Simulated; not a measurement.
Numerical settings for the einsteinium ion Es+, [Rn] 5f11 7s1. All-electron calculation, Dirac Kohn-Sham, PBE, spin-unpolarised, spherical densities, finite nucleus; open shells fill j = l - 1/2 first; Fermi nuclear charge, rms radius 5.85 fm (estimated from 0.836 A^(1/3) + 0.57 fm). Program: a radial shooting solver on a logarithmic mesh with Libxc functionals. The defaults (mesh step 0.008 in ln r, mesh end at 40 bohr or more with all orbitals vanishing there, Anderson mixing 0.5 over 9 steps, residual threshold near 1e-9 with the energy settled to 1e-9 hartree or 1e-11 of itself, here a cap of 65 iterations) give E = -33969.429 hartree and 7s1/2 at -9.445 eV in 16 iterations. Run on one thread of a shared host, so times are rough (Arm Neoverse N1): 0.27 s of CPU time, 0.27 s wall, 16 iterations on 2398 mesh points. Changes against that run (0 stands for a change within the tolerance of the run):

| setting | iterations | converged | E (mhartree) | e(7s1/2) (meV) | CPU (s) |
|---|---|---|---|---|---|
| mesh step in ln r 0.03 | 16 | yes | +0.032 | 0 | 0.1 |
| mesh step in ln r 0.2 | 4 | no | diverged | - | 0.01 |
| mesh step in ln r 0.08 | 2 | no | diverged | - | 0.02 |
| mesh end (bohr) 3 | 14 | level above zero | +2.06e+03 | +3.74e+04 | 0.19 |
| mesh end (bohr) 8 | 14 | yes | +2.61 | +137 | 0.24 |
| residual threshold 1e-05 | 10 | yes | 0 | -0.00513 | 0.21 |
| residual threshold 1e-16 | 65 | no | 0 | 0 | 0.58 |
| mixing 0.2 | 20 | yes | 0 | 0 | 0.36 |
| linear mixing, mixing 0.05 | 65 | no | +1.54 | -174 | 0.95 |
| linear mixing, mixing 1 | 65 | no | +6.63e+05 | -8.6e+05 | 3.9 |
| mixing history 3 | 18 | yes | 0 | 0 | 0.3 |
| iteration cap 3 | 3 | no | +63.8 | -906 | 0.08 |

Settled on a wrong energy, with an occupied level pushed above zero by the early mesh end: mesh end (bohr) 3 (+2.06 hartree). Apart from these: settings that end as converged yet miss the energy by more than 1 mhartree: mesh end (bohr) 8 (+0.00261 hartree). A mesh that ends early acts as a hard wall.
